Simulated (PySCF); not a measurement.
H₆BN, singlet, geometry from GFN2-xTB of the parent state; PySCF with MP2/def2-SVP.

The PySCF input:
```python
from pyscf import gto, scf, mp

mol = gto.M(
    atom='''
B    -0.851037    0.060965   -0.059266
N     0.704006   -0.076802    0.021988
H    -1.310669   -0.658179   -0.862416
H    -1.210109    1.215258   -0.097623
H    -1.371797    0.056648    1.032333
H     0.958971   -1.043415    0.247455
H     1.138764    0.537814    0.714400
H     1.121981    0.124665   -0.891736
''',
    basis='def2-svp',
    charge=0,
    spin=0,
    verbose=5,
)

mf = scf.RHF(mol)
mf.kernel()

pt = mp.MP2(mf)
pt.kernel()
print('E(MP2) = %.10f' % pt.e_tot)
```

Output, abridged:

```
PySCF version 2.14.0

[INPUT] verbose = 5
[INPUT] max_memory = 4000
[INPUT] num. atoms = 8
[INPUT] num. electrons = 18
[INPUT] charge = 0
[INPUT] spin (= nelec alpha-beta = 2S) = 0
[INPUT] symmetry False subgroup None
[INPUT] Mole.unit = angstrom
[INPUT] Symbol           X                Y                Z      unit          X                Y                Z       unit  Magmom
[...]
[INPUT] ---------------- BASIS SET ----------------
[INPUT] l, kappa, [nprim/nctr], expnt,             c_1 c_2 ...
[INPUT] N
[...]
                                257.64812677      -0.040221581118
                                58.458245853      -0.1793114499
                                16.198367905      -0.46376317823
                                5.0052600809      -0.44171422662
[...]
                                2.9257372874      -0.21807045028
                                0.79927750754     -0.51294466049
[...]
[INPUT] B
[...]
                                126.26464843      -0.041565520771
                                28.620600763      -0.18299816983
                                7.879372271       -0.46540391866
                                2.4088857172      -0.44173884791
[...]
                                1.2499157866      -0.19895775769
                                0.3387167635      -0.50850202618
[...]
[INPUT] H
[...]
                                1.9622572         0.13796524
                                0.44453796        0.47831935
[...]
nuclear repulsion = 41.3730457603772
number of shells = 30
number of NR pGTOs = 90
number of NR cGTOs = 58
basis = def2-svp
ecp = {}

******** <class 'pyscf.scf.hf.RHF'> ********
method = RHF
initial guess = minao
damping factor = 0
level_shift factor = 0
DIIS = <class 'pyscf.scf.diis.CDIIS'>
diis_start_cycle = 1
diis_space = 8
diis_damp = 0
SCF conv_tol = 1e-09
SCF conv_tol_grad = None
SCF max_cycles = 50
direct_scf = True
direct_scf_tol = 1e-13
Set gradient conv threshold to 3.16228e-05
Initial guess from minao.
E1 = -190.9253469174945  E2 = 66.93015273611931  Ecoul = 79.56722891501512  Exc = -12.63707617889581
init E= -82.622148420998
cond(S) = 1100.3290828654283
[...]
  mo_energy =
[-15.65133788  -7.67889659  -1.52058194  -0.90807652  -0.63263027
  -0.61714591  -0.4632014   -0.38716468  -0.2818758    0.09753643
   0.20290662   0.20419598   0.22203828   0.23367432   0.26229807
   0.28024699   0.37083988   0.40896627   0.42503345   0.51739721
   0.66862174   0.72912717   0.76744585   0.78565325   0.84737007
   0.92174073   0.98956375   0.99427568   1.07937202   1.16060879
   1.16192611   1.36281981   1.46988942   1.48856665   1.58851795
   1.61600303   1.62875022   1.82938936   1.88092537   1.95140685
   1.98895819   2.06236075   2.15186273   2.24743041   2.2629258
   2.28734045   2.39490722   2.43916176   2.47837608   2.72719013
   2.74508215   2.81613341   2.84632974   3.09905285   3.14157145
   3.27912718   3.62113242   3.62785889]
E1 = -191.41611988640835  E2 = 67.55324632193224  Ecoul = 80.08943266309565  Exc = -12.536186341163415
cycle= 1 E= -82.4898278040989  delta_E= 0.132  |g|= 0.362  |ddm|= 2.25
[...]
  mo_energy =
[-15.79710972  -7.46437165  -1.31735968  -0.80206875  -0.79591616
  -0.74712439  -0.52859378  -0.40750006  -0.31767453   0.0979829
   0.17669843   0.17713254   0.30797684   0.31135401   0.33978986
   0.39822793   0.41748872   0.48261265   0.51889124   0.60388762
   0.63628182   0.69429066   0.76655111   0.88252664   0.94363211
   0.96493492   0.97816827   1.01660227   1.11133764   1.19882947
   1.24296473   1.3402114    1.47387597   1.51389055   1.7248649
   1.7410613    1.75177622   1.75574423   1.98432929   2.03889601
   2.12051882   2.13958626   2.17416625   2.21852372   2.22782563
   2.29214412   2.44121319   2.48554321   2.54355531   2.66448965
   2.89647012   2.94565884   2.97319815   3.05980797   3.15795354
   3.22737724   3.54731044   3.55538675]
E1 = -192.1738476329209  E2 = 68.26909042759685  Ecoul = 80.91190931142806  Exc = -12.642818883831211
cycle= 2 E= -82.5317114449469  delta_E= -0.0419  |g|= 0.132  |ddm|= 0.51
[...]
  mo_energy =
[-15.62175051  -7.52051607  -1.24281617  -0.736441    -0.72896081
  -0.71830455  -0.53270207  -0.42959025  -0.34235237   0.1246029
   0.20385323   0.20536716   0.30079231   0.3050734    0.33631606
   0.38747694   0.41414046   0.47002299   0.50195026   0.61833491
   0.67396032   0.73328421   0.81162774   0.87523125   0.95952164
   1.00934341   1.01259786   1.0501001    1.10973215   1.2144042
   1.24004658   1.3698581    1.50114772   1.5259092    1.72256412
   1.73171994   1.7484908    1.77308803   1.97695279   2.05070923
   2.11753539   2.13465296   2.17551333   2.26400496   2.27056918
   2.31926154   2.44606962   2.48970054   2.54173276   2.72368237
   2.88235001   2.95037673   2.96447386   3.11800022   3.18628437
   3.29759524   3.6277342    3.63553601]
E1 = -191.83188295718838  E2 = 67.92322118685323  Ecoul = 80.53303906066859  Exc = -12.60981787381536
cycle= 3 E= -82.535616009958  delta_E= -0.0039  |g|= 0.0403  |ddm|= 0.113
[...]
  mo_energy =
[-15.66511314  -7.52199896  -1.25007287  -0.74203705  -0.73453485
  -0.72424928  -0.54038967  -0.43348026  -0.34651588   0.1267619
   0.20536432   0.20693911   0.29938735   0.3024634    0.33511612
   0.38640801   0.41234179   0.46797545   0.49910373   0.61632859
   0.67499614   0.73414318   0.81139267   0.87238459   0.95688235
   1.00491872   1.00710728   1.04747644   1.10536084   1.21314075
   1.23768486   1.36856225   1.5014051    1.52528678   1.71957966
   1.72953677   1.74231327   1.77865811   1.9752236    2.05082283
   2.11654529   2.13126069   2.17760843   2.26315966   2.26833861
   2.32139421   2.44444286   2.48782493   2.53948658   2.72300718
   2.87832973   2.94768747   2.9607462    3.11046602   3.1799431
   3.28975755   3.61894193   3.6268917 ]
E1 = -191.95016571262914  E2 = 68.04104206638594  Ecoul = 80.66653041456341  Exc = -12.62548834817747
[...]
   0.3883092    0.4130924    0.46922956   0.50061307   0.61916215
   0.67585044   0.73505417   0.81227555   0.87449582   0.95899405
   1.00611431   1.00854305   1.04881448   1.10712595   1.21528125
   1.24006935   1.37001909   1.50269866   1.52697213   1.72220843
   1.73184961   1.74527987   1.77901118   1.97727356   2.05241801
   2.11838678   2.13365258   2.17877363   2.26456839   2.26977807
   2.32276704   2.44634118   2.48970669   2.54153882   2.72382624
   2.88124776   2.95047397   2.96339711   3.11220082   3.18219999
   3.29162278   3.62051876   3.62849218]
E1 = -191.9316653559446  E2 = 68.02252328073584  Ecoul = 80.64718044592495  Exc = -12.624657165189106
cycle= 5 E= -82.5360963148316  delta_E= -1.84e-05  |g|= 0.00181  |ddm|= 0.00902
[...]
  mo_energy =
[-15.66219161  -7.51719085  -1.24916104  -0.74123188  -0.73387883
  -0.72244976  -0.53883426  -0.43208786  -0.34478486   0.12689382
   0.20583867   0.20730606   0.30030429   0.30328699   0.33584539
   0.38804038   0.41292027   0.46886426   0.5002155    0.61839398
   0.67550136   0.7347216    0.81189639   0.87402835   0.95846497
   1.00563936   1.00806789   1.04840197   1.10663765   1.2147322
   1.2396019    1.36946102   1.50228763   1.52653291   1.72173551
   1.73148383   1.74457937   1.77876709   1.97691894   2.05208288
   2.1180261    2.13345305   2.17846625   2.26416732   2.26936968
   2.32233786   2.44598894   2.48930277   2.54114652   2.72343245
   2.88073912   2.94999638   2.96279451   3.11151018   3.18150608
   3.29090255   3.61984732   3.6278094 ]
E1 = -191.93647832663163  E2 = 68.02733479064453  Ecoul = 80.65256340326165  Exc = -12.625228612617121
cycle= 6 E= -82.5360977756099  delta_E= -1.46e-06  |g|= 0.000367  |ddm|= 0.00316
[...]
  mo_energy =
[-15.66211262  -7.51693855  -1.2490788   -0.74112883  -0.73376568
  -0.72242249  -0.5388271   -0.43206077  -0.34479799   0.12693875
   0.20589748   0.20737616   0.30031363   0.30326885   0.33586206
   0.38803679   0.41291191   0.46888129   0.50022013   0.61850272
   0.6755728    0.73478621   0.81196283   0.87405148   0.95851968
   1.00569522   1.00815251   1.04844859   1.10664577   1.21479895
   1.23962611   1.36953364   1.50234999   1.5265856    1.72175005
   1.73149104   1.74462451   1.77884397   1.97693412   2.05211726
   2.11805175   2.13340129   2.17852108   2.26423395   2.2694372
   2.32241386   2.44601124   2.48934334   2.54117236   2.72351109
   2.88075007   2.950017     2.96284255   3.11158785   3.18157168
   3.29099488   3.61992938   3.62789238]
E1 = -191.93598253413506  E2 = 68.02683891952603  Ecoul = 80.65204971483946  Exc = -12.625210795313436
cycle= 7 E= -82.5360978542319  delta_E= -7.86e-08  |g|= 6.17e-05  |ddm|= 0.000836
[...]
  mo_energy =
[-15.66210037  -7.51695721  -1.24907387  -0.74111233  -0.73375491
  -0.72243152  -0.53883432  -0.43207233  -0.34480282   0.12694261
   0.20590678   0.20738075   0.30030844   0.30326448   0.33585747
   0.38802814   0.41291121   0.46887442   0.50021407   0.6185016
   0.67557803   0.7347941    0.81196696   0.87404679   0.95851208
   1.00570026   1.00816147   1.04845001   1.10664317   1.21479854
   1.23962556   1.36953719   1.50235366   1.52658418   1.72174108
   1.73148322   1.74461658   1.77885387   1.97693028   2.05211384
   2.11805128   2.13340214   2.17852486   2.26424212   2.26943739
   2.32241757   2.44601066   2.48933981   2.54116821   2.72351919
   2.88074683   2.95000727   2.96283822   3.11159299   3.1815723
   3.29100017   3.6199368    3.62790017]
E1 = -191.93602322677245  E2 = 68.0268796098393  Ecoul = 80.65209647861832  Exc = -12.62521686877902
cycle= 8 E= -82.536097856556  delta_E= -2.32e-09  |g|= 9.62e-06  |ddm|= 0.000149
[...]
  mo_energy =
[-15.66209839  -7.516957    -1.24907293  -0.74111169  -0.73375258
  -0.72243134  -0.53883444  -0.43207075  -0.34480323   0.12694293
   0.20590683   0.20738193   0.30030902   0.30326472   0.33585808
   0.3880279    0.41291103   0.46887502   0.50021386   0.61850206
   0.67557876   0.73479404   0.81196803   0.87404714   0.95851334
   1.00570081   1.00816244   1.04845136   1.10664321   1.21479911
   1.23962593   1.3695375    1.50235381   1.52658519   1.72174204
   1.73148434   1.74461735   1.77885441   1.97693102   2.05211456
   2.11805189   2.13340146   2.17852527   2.26424209   2.26943911
   2.32241797   2.44601126   2.48934087   2.54116907   2.72351993
   2.88074679   2.95000818   2.96283909   3.11159391   3.18157323
   3.29100098   3.61993795   3.62790101]
E1 = -191.93602638411957  E2 = 68.0268827671342  Ecoul = 80.65210065484645  Exc = -12.625217887712253
cycle= 9 E= -82.5360978566082  delta_E= -5.22e-11  |g|= 2.18e-06  |ddm|= 2.01e-05
[...]
  mo_energy =
[-15.66209769  -7.51695712  -1.2490726   -0.74111131  -0.73375246
  -0.72243116  -0.53883434  -0.43207071  -0.34480305   0.126943
   0.20590698   0.20738191   0.3003091    0.30326484   0.33585815
   0.38802797   0.41291118   0.46887508   0.50021395   0.61850214
   0.67557882   0.73479423   0.8119681    0.8740473    0.95851346
   1.00570106   1.0081627    1.04845144   1.10664344   1.21479926
   1.23962612   1.36953768   1.50235402   1.52658525   1.72174223
   1.73148449   1.7446175    1.77885448   1.97693117   2.05211476
   2.11805202   2.13340183   2.17852542   2.26424236   2.26943918
   2.32241807   2.44601141   2.48934102   2.54116925   2.72352013
   2.88074707   2.95000842   2.96283932   3.1115942    3.1815735
   3.29100122   3.61993822   3.62790133]
E1 = -191.93602575474583  E2 = 68.02688213775828  Ecoul = 80.65210004147276  Exc = -12.625217903714486
Extra cycle  E= -82.5360978566104  delta_E= -2.16e-12  |g|= 7.48e-07  |ddm|= 5.46e-06
converged SCF energy = -82.5360978566104

******** <class 'pyscf.mp.mp2.RMP2'> ********
nocc = 9, nmo = 58
transform (ia|jb) incore
E(RMP2) = -82.8429213193648  E_corr = -0.306823462754477
E(SCS-RMP2) = -82.8493575554256  E_corr = -0.313259698815203
E_corr(same-spin) = -0.0633789882578877
E_corr(oppo-spin) = -0.243444474496589
E(MP2) = -82.8429213194
```
